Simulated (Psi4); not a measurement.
Cl₃Y, triplet, at a GFN2-xTB geometry of the parent state (such geometries of metal compounds can be far from the true shape) (another spin typed on purpose, not shown lowest) (core potentials on Y).

Input for Psi4:
```
memory 2 GB

molecule {
0 3
Y     0.23273299    0.60598762    0.37640734
Cl    1.71306890   -0.82911873   -0.86829729
Cl   -0.87640660   -1.25795858    1.42317771
Cl   -1.37057916    0.69687040   -1.41840315
}

set {
  basis def2-svp
  reference uks
}

energy('tpss')
print_variables()
```

Question: What does this run give for the total energy, dipole moment, <S^2>, number of basis functions?

Answer: 
| Item | Result |
|---|---|
| total energy | -1418.636666 Ha |
| dipole moment | 0.67 D |
| <S^2> | 2.003 |
| number of basis functions | 85 |

These values belong to the state on which the SCF converged, which isn't shown to be the lowest.
